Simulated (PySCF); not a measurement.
How a change of structure moves an absorption spectrum

Computed, not measured: TDDFT CAM-B3LYP/def2-SVPD, vertical, gas phase, core orbitals frozen in the response in PySCF. Geometries: GFN2-xTB; one conformer of each isolated species. Triplets are in the Tamm–Dancoff approximation. 'Strongest' means the level of largest summed f among the lowest 8 singlets; it needn't be the same kind of state in each.

Parent: `C=C/C(CC)=N\N=C`, with lowest singlet excitation energy 4.34 eV, HOMO–LUMO gap 7.60 eV, oscillator strength of the strongest level 0.21, lowest triplet energy 2.95 eV. Its spectrum: 4.34 eV (f 0.002); 4.56 eV (f 0.046); 4.99 eV (f 0.207); 6.04 eV (f 0.192); 6.56 eV (f 0.004).

(1) How do these changes move the values? C2H5 replaced by CH3 (`C=C/C(C)=N/N=C`); C2H5 replaced by vinyl (`C=CC(C=C)=NN=C`); C2H5 replaced by CF3 (`C=C/C(=N/N=C)C(F)(F)F`).

## Answers

(1) 

| change | SMILES | Δ S1 (eV) | Δ gap (eV) | Δ f (strongest) | Δ T1 (eV) |
| --- | --- | --- | --- | --- | --- |
| C2H5 replaced by CH3 | C=C/C(C)=N/N=C | +0.23 | +0.10 | +0.46 | +0.11 |
| C2H5 replaced by vinyl | C=CC(C=C)=NN=C | -0.22 | -0.74 | +0.24 | -0.53 |
| C2H5 replaced by CF3 | C=C/C(=N/N=C)C(F)(F)F | -0.03 | -0.32 | +0.04 | -0.36 |

S1 falls most with C2H5 replaced by vinyl (-0.22 eV), and it rises most with C2H5 replaced by CH3 (+0.23 eV). S1 is simply the lowest singlet of each species and needn't be the same kind of state throughout.

Lowest levels of each derivative:
- `C=C/C(C)=N/N=C`: 4.57 eV (f 0.044); 4.72 eV (f 0.001); 5.37 eV (f 0.670)
- `C=CC(C=C)=NN=C`: 4.12 eV (f 0.094); 4.33 eV (f 0.092); 4.69 eV (f 0.181)
- `C=C/C(=N/N=C)C(F)(F)F`: 4.31 eV (f 0.033); 4.57 eV (f 0.175); 4.98 eV (f 0.206)

Timing: 4 timed runs behind this (TDDFT CAM-B3LYP/def2-SVPD; inputs of 15 to 18 atoms) needed 48 to 79 s of wall time each, on one thread of various Arm Neoverse and Intel Xeon processors. The hosts were shared with other jobs, which can slow a run.
